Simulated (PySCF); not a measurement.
## Finite-field polarisability of F⁺ (fluorine, charge +1)

[He] 2s2 2p4, high-spin 3P determinant. Calculation: PySCF 2.14, in x2c-QZVPPall with one added diffuse shell each of s, p, d, f type (8s5p4d3f1g, 73 functions); the spin-free X2C one-electron Hamiltonian (Gaussian nucleus). Frozen: 1s2. Energy changes in a uniform field (μhartree):

```tsv
axis	F (au)	HF	MP2	CCSD	CCSD(T)
x	0.011	-108.288	-110.359	-110.260	-110.591
x	0.022	-433.210	-441.511	-441.114	-442.440
y	0.011	-94.982	-99.188	-99.674	-100.166
y	0.022	-380.087	-396.940	-398.891	-400.862
```

By symmetry the remaining axis equals x.

Task: Derive α along x at CCSD(T) from the two fields.

Result: With ΔE = −αF²/2 − γF⁴/24, α = −(16 ΔE(F) − ΔE(2F))/(6F²) = 1.828 bohr³.

Task: And the mean polarisability at each level?

Result: The components xx, yy, zz at CCSD(T) are 1.828, 1.655, 1.828, the third axis being equal by symmetry to one of the two computed. Means: HF 1.716, MP2 1.762, CCSD 1.764, CCSD(T) 1.770 bohr³.
